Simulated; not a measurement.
Initial-state core-level shifts of neutral mendelevium when its valence configuration changes from [Rn] 5f13 7s2. Method: scalar-relativistic Kohn-Sham, r2SCAN, spin-polarised, spherical densities, finite nucleus; open shells are filled with parallel spins first (spin-orbit coupling, left out, can overturn this in heavy ions); meta-GGA in the generalised Kohn-Sham scheme; Fermi nuclear charge, rms radius 5.89 fm (estimated from 0.836 A^(1/3) + 0.57 fm); computed with a radial shooting solver on a logarithmic mesh with Libxc functionals. Shifts are changes of the shell-averaged eigenvalues in eV (positive: less bound); the change of the density at the nucleus, which sets a Mossbauer isomer shift, is in e/bohr^3, on a base of 1.495e+07.

| valence | 1s | 4s | 5s | 6p | density at nucleus |
|---|---|---|---|---|---|
| 5f12.5 6d0.5 7s2 | -3.008 | -3.258 | -3.231 | -1.840 | +143 |
| 5f13 6d1 7s1 | +0.061 | +0.091 | +0.099 | +0.110 | -259 |
| 5f13.5 6d0.5 7s1 | +2.566 | +2.819 | +2.816 | +1.615 | -360 |
| 5f11 7s2 7p2 | -17.503 | -18.672 | -18.460 | -11.884 | +784 |
| 5f12.5 6d0.5 7s1 7p1 | -4.541 | -4.774 | -4.752 | -3.390 | -136 |
| 5f13.5 6d1.5 | +1.809 | +2.096 | +2.099 | +0.901 | -604 |
| 5f13 6d0.5 7s1.5 | -0.042 | -0.027 | -0.022 | -0.014 | -135 |
| 5f11 6d2 7s2 | -11.421 | -12.550 | -12.330 | -6.057 | +569 |
| 5f13 6d1 7p1 | -1.601 | -1.546 | -1.541 | -1.567 | -534 |

Timing: 10 timed runs behind this took 0.33 to 0.43 s of wall time each (median 0.36 s), on one thread (processor not recorded).
